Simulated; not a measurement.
Species: Cn I. Configuration: [Rn] 5f14 6d8 7p4 (a chosen configuration; the ground configuration is not known).

Calculated with a radial shooting solver on a logarithmic mesh with Libxc functionals: scalar-relativistic Kohn-Sham, PBE, spin-polarised, spherical densities, finite nucleus; open shells are filled with parallel spins first (spin-orbit coupling, left out, can overturn this in heavy ions); Fermi nuclear charge, rms radius 6.07 fm (estimated from 0.836 A^(1/3) + 0.57 fm).

Energy parts (hartree):
part                        energy
total                  -46907.5781
kinetic                 62068.9999
electron-nucleus      -124962.3441
Hartree                 16667.8137
exchange-correlation     -682.0476

Orbitals (lengths in bohr, moments of r in powers of bohr; r(max) is where P^2 peaks):
orbital  occ.  eigenvalue (hartree)    r(max)      <r^4>      <r^2>
1s up       1             -7061.748  0.005271  6.223e-08  0.0001407
1s down     1             -7061.748  0.005271  6.223e-08  0.0001407
2s up       1             -1437.722   0.03430  7.572e-06   0.002044
2s down     1             -1437.718   0.03430  7.572e-06   0.002044
2p up       3             -1080.463   0.03185  9.213e-06   0.002131
2p down     3             -1080.460   0.03185  9.213e-06   0.002131
3s up       1             -385.4113   0.09934  0.0002699    0.01331
3s down     1             -385.4097   0.09934  0.0002699    0.01331
3p up       3             -290.1032    0.1079  0.0004015    0.01600
3p down     3             -290.1015    0.1079  0.0004015    0.01600
3d up       5             -232.1730   0.08951  0.0003245    0.01369
3d down     5             -232.1705   0.08951  0.0003245    0.01369
4s up       1             -110.1773    0.2203   0.005038    0.05948
4s down     1             -110.1742    0.2203   0.005038    0.05948
4p up       3             -79.34105    0.2467   0.008207    0.07541
4p down     3             -79.33831    0.2467   0.008206    0.07541
4d up       5             -57.30163    0.2495   0.009999    0.08139
4d down     5             -57.29842    0.2495   0.009998    0.08139
4f up       7             -36.83859    0.2103   0.009096    0.07360
4f down     7             -36.83548    0.2103   0.009095    0.07360
5s up       1             -28.73996    0.4391    0.07296     0.2295
5s down     1             -28.73292    0.4391    0.07297     0.2296
5p up       3             -18.48842    0.5033     0.1338     0.3087
5p down     3             -18.48230    0.5034     0.1338     0.3087
5d up       5             -10.47457    0.5536     0.2302     0.3968
5d down     5             -10.46840    0.5537     0.2298     0.3966
6s up       1              -5.47092    0.8718      1.277     0.9558
6s down     1              -5.44726    0.8708      1.265     0.9518
5f up       7              -3.15048    0.6125     0.5700     0.5844
5f down     7              -3.13954    0.6124     0.5628     0.5817
6p up       3              -2.72442     1.059      3.228      1.497
6p down     3              -2.68288     1.057      3.185      1.487
6d up       5              -0.70438     1.360      14.46      2.975
6d down     3              -0.64710     1.355      14.35      2.957
7p up       3              -0.19167     2.791      250.5      12.49
7p down     1              -0.14152     2.833      324.9      13.86

The highest occupied level is 7p down at -3.851 eV. Summed over all electrons, <r^2> = 103.1 bohr^2, which gives a Langevin (diamagnetic) susceptibility term of -81.6 x 10^-6 cm^3/mol. Spin moment in Bohr magnetons: 4. The electron density at the nucleus is 4.054e+07 e/bohr^3 (large components only).

Time and hardware: the run behind this needed 0.35 s of wall time on one thread (processor not recorded).
